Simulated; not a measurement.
Values are calculated unless marked as measured or tabulated.
Species: the californium ion Cf62+. Configuration: [Kr] (the NIST ground configuration). Code: a radial shooting solver on a logarithmic mesh with Libxc functionals. Model: non-relativistic Kohn-Sham, LB94 model potential, spin-polarised, spherical densities, point nucleus; relativity is left out, which matters for an element this heavy.

Radial electron density D(r) = 4 pi r^2 rho(r):

r (bohr)   D(r) (e/bohr)
0.0008291          5.008
0.0009274          6.146
0.001046           7.634
0.001179           9.455
0.001329           11.67
0.001499           14.35
0.00169            17.58
0.001905           21.42
0.002148           25.97
0.002422           31.29
0.002709           37.01
0.003055           43.98
0.003444           51.82
0.003883           60.48
0.004378           69.84
0.004936           79.68
0.005566           89.71
0.006275           99.53
0.007075           108.6
0.007914           116.0
0.008923           122.3
0.01006            126.3
0.01134            128.0
0.01279            127.5
0.01442            125.2
0.01626            122.2
0.01833            120.0
0.02067            120.0
0.02312            123.4
0.02607            131.2
0.02939            142.8
0.03314            156.6
0.03736            169.6
0.04212            178.2
0.0475             179.8
0.05355            173.7
0.06038            162.3
0.06753            151.2
0.07614            144.3
0.08585            145.7
0.0968             154.4
0.1091             163.6
0.1231             164.2
0.1387             150.1
0.1564             122.3
0.1764             89.82
0.1973             65.11
0.2224             50.74
0.2508             46.76
0.2828             45.29
0.3188             39.57
0.3595             28.77
0.4053             16.79
0.457              7.685
0.5152             2.701
0.5763            0.7853
0.6498            0.1540
0.7326           0.02131
0.826           0.002001
0.9314         0.0001219

D(r) has 3 maxima, at r = 0.0116, 0.0460, 0.117 bohr, and minima at 0.0194, 0.0793 bohr, inside which lie 1.89, 11.27 electrons.

Time and hardware: the calculation behind this needed 0.17 s of wall time on one thread (processor not recorded).
